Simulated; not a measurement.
Dy(fmdH)3 (C₃H₉DyN₆). Total charge 0; sextet. Geometry PBE-D4/def2-SVP; atoms count from 1.

```csv
atom,x (Å),y (Å),z (Å)
Dy1,-0.022,-0.042,0.001
N2,-1.055,1.976,-0.703
C3,-1.383,2.303,0.546
N4,-1.112,1.427,1.513
H5,-1.265,2.692,-1.400
H6,-1.866,3.287,0.777
H7,-1.364,1.741,2.451
N8,1.770,-0.138,-1.551
C9,2.662,0.202,-0.622
N10,2.235,0.338,0.633
H11,2.149,-0.205,-2.497
H12,3.735,0.374,-0.888
H13,2.955,0.620,1.299
N14,-1.559,-1.614,-0.875
C15,-1.277,-2.503,0.076
N16,-0.370,-2.164,0.991
H17,-2.263,-1.916,-1.550
H18,-1.785,-3.500,0.106
H19,-0.184,-2.878,1.696
```

In the def2 sets Dy takes a core potential; there is no spin–orbit coupling. With an open 4f shell the SCF may have ended on a state above the lowest. No other spin state of charge 0 was run.

(1) Estimate the Mulliken populations from the PBE0/def2-TZVP orbitals of the program.

(2) Where does the spin sit?

(3) And the Mayer bond orders between bonded heavy atoms (over 0.3)?

## Answers

(1) 
```json
{"atom": "Dy1", "charge (e)": "1.67", "spin (α − β)": "5.01", "d electrons": "10.66"}
{"atom": "N2", "charge (e)": "-0.65", "spin (α − β)": "0.00", "d electrons": "–"}
{"atom": "C3", "charge (e)": "0.23", "spin (α − β)": "0.00", "d electrons": "–"}
{"atom": "N4", "charge (e)": "-0.66", "spin (α − β)": "0.00", "d electrons": "–"}
{"atom": "H5", "charge (e)": "0.21", "spin (α − β)": "0.00", "d electrons": "–"}
{"atom": "H6", "charge (e)": "0.10", "spin (α − β)": "0.00", "d electrons": "–"}
{"atom": "H7", "charge (e)": "0.21", "spin (α − β)": "0.00", "d electrons": "–"}
{"atom": "N8", "charge (e)": "-0.66", "spin (α − β)": "0.00", "d electrons": "–"}
{"atom": "C9", "charge (e)": "0.23", "spin (α − β)": "0.00", "d electrons": "–"}
{"atom": "N10", "charge (e)": "-0.65", "spin (α − β)": "0.00", "d electrons": "–"}
{"atom": "H11", "charge (e)": "0.21", "spin (α − β)": "0.00", "d electrons": "–"}
{"atom": "H12", "charge (e)": "0.10", "spin (α − β)": "0.00", "d electrons": "–"}
{"atom": "H13", "charge (e)": "0.21", "spin (α − β)": "0.00", "d electrons": "–"}
{"atom": "N14", "charge (e)": "-0.65", "spin (α − β)": "0.00", "d electrons": "–"}
{"atom": "C15", "charge (e)": "0.23", "spin (α − β)": "0.00", "d electrons": "–"}
{"atom": "N16", "charge (e)": "-0.65", "spin (α − β)": "0.00", "d electrons": "–"}
{"atom": "H17", "charge (e)": "0.21", "spin (α − β)": "0.00", "d electrons": "–"}
{"atom": "H18", "charge (e)": "0.10", "spin (α − β)": "0.00", "d electrons": "–"}
{"atom": "H19", "charge (e)": "0.21", "spin (α − β)": "0.00", "d electrons": "–"}
```
Mulliken values and Mayer orders depend strongly on the basis.

(2) Summed by element: Dy 5.01, N 0.00, C -0.01, H 0.00, of 5 unpaired in all. Largest on single atoms: Dy1 5.01, C15 0.00, C3 0.00.

(3) Dy1–N14 0.30 (2.37 Å); Dy1–N16 0.30 (2.37 Å); N2–C3 1.43 (1.33 Å); C3–N4 1.43 (1.33 Å); N8–C9 1.43 (1.33 Å); C9–N10 1.43 (1.33 Å); N14–C15 1.43 (1.33 Å); C15–N16 1.43 (1.33 Å).
